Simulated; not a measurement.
A nudged elastic band was laid between two geometries of CH8AlFOSi (13 atoms, charge 0, multiplicity 1).

Theory: RKS PBE-D4/def2-SVP.

```yaml
movable_images: 9
climbing_image: yes
spring: 5.0 eV/Å²
optimiser: quadratic models (default)
start_path: through a guess of the saddle point
force_threshold: 0.05 eV/Å
iteration_limit: 46
end_points: relaxed
```

Initial state:

```xyz
13
Properties=species:S:1:pos:R:3
Al -0.607 -0.181 -0.278
Si 1.038 -0.378 1.593
C 0.002 -0.243 -2.130
O -2.265 -0.569 0.029
H 0.221 1.650 0.974
F -0.422 1.810 0.233
H 2.488 -0.686 1.313
H 1.135 1.138 1.980
H 0.682 -0.983 2.929
H 0.159 -1.296 -2.446
H -0.757 0.193 -2.812
H 0.959 0.294 -2.292
H -2.633 -0.750 0.907
```

Final state:

```xyz
13
Properties=species:S:1:pos:R:3
Al -0.857 0.575 -0.577
Si 1.103 -0.216 1.775
C -0.076 -0.233 -2.160
O -1.639 -0.416 0.609
H 0.963 0.566 0.473
F -1.125 2.239 -0.471
H 2.532 0.009 2.190
H 0.185 0.371 2.801
H 0.866 -1.667 1.514
H 0.248 -1.274 -1.955
H -0.812 -0.267 -2.990
H 0.801 0.343 -2.520
H -2.189 -0.030 1.309
```

Problem. Which bonds break or form, and what moves?

Solution. Bonds broken: Al1–Si2, H5–F6. Bonds formed: Si2–H5. CH8AlFOSi becomes CH4AlFO + H4Si.

Problem. What energy profile does the band end with?

Solution. The forces met the threshold. The highest image is number 3 of 0 to 10, 16.4 kJ/mol above the first end and 156.4 kJ/mol above the last; the last end lies 140.0 kJ/mol below the first. A vibrational analysis at the climbing image gives one clearly imaginary mode, 367i cm⁻¹: a first-order saddle point. The orbitals stay closed-shell, which can raise the energy where a bond breaks towards radicals; this wasn't checked here.

| image | path coordinate (Å) | energy (kJ/mol) | Al1–Si2 (Å) | H5–F6 (Å) | Si2–H5 (Å) |
| --- | --- | --- | --- | --- | --- |
| 0 | 0.00 | 0.0 | 2.50 | 0.99 | 2.27 |
| 1 | 0.48 | 1.3 | 2.49 | 0.98 | 2.31 |
| 2 | 0.96 | 9.4 | 2.52 | 0.98 | 2.29 |
| 3 | 1.44 | 16.4 | 2.61 | 1.07 | 2.04 |
| 4 | 2.26 | -93.4 | 3.00 | 1.83 | 1.55 |
| 5 | 3.08 | -130.1 | 3.34 | 2.46 | 1.52 |
| 6 | 3.90 | -131.5 | 3.31 | 2.59 | 1.52 |
| 7 | 4.72 | -132.6 | 3.27 | 2.60 | 1.52 |
| 8 | 5.53 | -135.0 | 3.23 | 2.66 | 1.52 |
| 9 | 6.35 | -138.8 | 3.17 | 2.75 | 1.52 |
| 10 | 7.17 | -140.0 | 3.16 | 2.84 | 1.53 |

Problem. What is the geometry of the highest image?

Solution. 
```xyz
13
Properties=species:S:1:pos:R:3
Al -0.684 0.038 -0.305
Si 1.074 -0.132 1.620
C 0.078 -0.272 -2.067
O -2.247 -0.586 0.058
H 0.040 1.454 0.847
F -0.632 1.944 0.176
H 2.358 -0.592 0.977
H 1.462 0.983 2.572
H 0.545 -1.241 2.495
H 0.359 -1.340 -2.178
H -0.656 -0.040 -2.867
H 0.990 0.333 -2.247
H -2.688 -0.550 0.919
```

Problem. What are the harmonic wavenumbers there?

Solution. 367i, 32, 73, 90, 152, 164, 202, 249, 279, 329, 353, 379, 540, 614, 627, 668, 738, 769, 850, 894, 894, 900, 1167, 1375, 1378, 1998, 2101, 2141, 2154, 2968, 3064, 3073, 3833 cm⁻¹.

The band took 23 iterations and of the order of 27 core-minutes.

The run took 14 min on 2 threads of Intel(R) Xeon(R) Processor @ 2.50GHz (Skylake/Cascade Lake), on a shared host, peak memory 0.18 GiB.
